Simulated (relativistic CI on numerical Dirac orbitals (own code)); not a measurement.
## Lr³⁶⁺: q coefficients and field-shift factors

These numbers are calculated, not measured: Dirac-Coulomb-Breit CI, separate exchange-only KLI orbitals for each configuration, derivatives by finite differences, unscaled Slater integrals, QED left out (own radial code, finite nucleus).

Configurations in the expansion (outside the closed core [Kr] 4d10 4f14): 5s2 5p5, 5s 5p6, 5s2 5p4 5d, 5s2 5p4 5f, 5s 5p5 5d, 5s 5p5 5f. Double excitations out of closed p, d and f shells are left out; levels of such configurations are missing from the list, as are those of other unlisted configurations, and high levels can miss mixing partners.

With x = (α/α₀)² − 1 an excitation energy changes as ω = ω₀ + qx; K = 2q/ω₀ is the relative enhancement. Terms are leading LS components, so labels can repeat. The field-shift factor is F = δν/δ⟨r²⟩ for the transition from the lowest level.

Lowest level 5s2 5p5 2P°_3/2.

| Level | ω₀ (cm⁻¹) | q (cm⁻¹) | F (GHz/fm²) |
| --- | --- | --- | --- |
| 5s2 5p4 5d 4D_3/2 | 1084878 | 63260 | 117 |
| 5s2 5p4 5d 4D_5/2 | 1103346 | 71730 | 116 |
| 5s2 5p4 5d 4P_1/2 | 1107124 | 74030 | 72.5 |
| 5s2 5p4 5d 2F_7/2 | 1115719 | 64580 | 113 |
| 5s2 5p4 5d 2D_3/2 | 1170437 | 69740 | 118 |
| 5s2 5p5 2P°_1/2 | 1178814 | 1.848e+06 | -1950 |
| 5s2 5p4 5d 2F_7/2 | 1292850 | 273100 | 151 |
| 5s2 5p4 5d 4F_9/2 | 1297924 | 272200 | 150 |
| 5s2 5p4 5d 2P_1/2 | 1327674 | 304100 | -56.6 |
| 5s2 5p4 5d 2D_5/2 | 1383278 | 274000 | 161 |
| 5s2 5p4 5d 2P_3/2 | 1424904 | 284800 | 144 |
| 5s2 5p4 5d 2D_5/2 | 1449552 | 290100 | 129 |
| 5s 5p6 2S_1/2 | 1978304 | 2.014e+06 | -10500 |

At this charge energies of transitions that change n are usually good to better than 1 %, and those within a shell (Δn = 0) to a few per cent.

Task: Which transition from the lowest level has the largest |K|?

Result: 5s2 5p5 2P°_1/2 at 1178814 cm⁻¹, K = 3.14.
